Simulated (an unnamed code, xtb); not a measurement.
# Ranking isomers of CNaOSi

3 gas-phase structures of CNaOSi, found in a search over its isomers (lower ones may exist). Each was relaxed with GFN2-xTB:

A. a doublet given by its coordinates
B. a doublet given by its coordinates
C. `O=[Si]=[C][Na]`, a doublet

B (Å):

```xyz
4

C    -0.3126   -1.6342   -1.4535
Na   -1.5500   -0.6634   -3.5887
O    -0.7887   -2.2307   -0.5130
Si    0.8951   -0.8729   -2.4741
```

Close contacts (Å): C1–Na2 2.65, C1–O3 1.21, C1–Si4 1.75, Na2–Si4 2.70.

A (Å):

```csv
atom,x (Å),y (Å),z (Å)
C,0.5094,-0.5759,-2.5754
Na,-2.0766,-2.1089,-1.6765
O,-0.7548,-0.9233,-2.6233
Si,0.5045,-1.7344,-1.1567
```

Close contacts (Å): C1–O3 1.31, C1–Si4 1.83, Na2–O3 2.01, Na2–Si4 2.66.

Task: Which do you expect lowest at r2SCAN-D4/def2-SVP, and how would the others follow?

Result: Calculated order at r2SCAN-D4/def2-SVP: B (0.0), A (47.7), C (52.0) kcal/mol.

Energies above the lowest of each column, in kcal/mol:

```csv
structure,GFN2-xTB,HF/STO-3G,r2SCAN-D4/def2-SVP
B,4.3,0.0,0.0
A,10.7,22.4,47.7
C,0.0,79.8,52.0
```

r2SCAN-D4/def2-SVP puts B lowest; GFN2-xTB picks C. Some further structures that were screened fall inside this span and aren't listed. No reliable frequencies are at hand for these structures. Open shells are spin-unrestricted, some with notable spin contamination.

Programs: unnamed code, xtb 6.7.1.

Wall time of the runs with 4 atoms in the input: unnamed code (10 runs), 1.2 to 80 s each. They ran on one thread of Arm Neoverse N1. The times give a sense of scale. The hosts were shared with other jobs. The unnamed code was a development build.
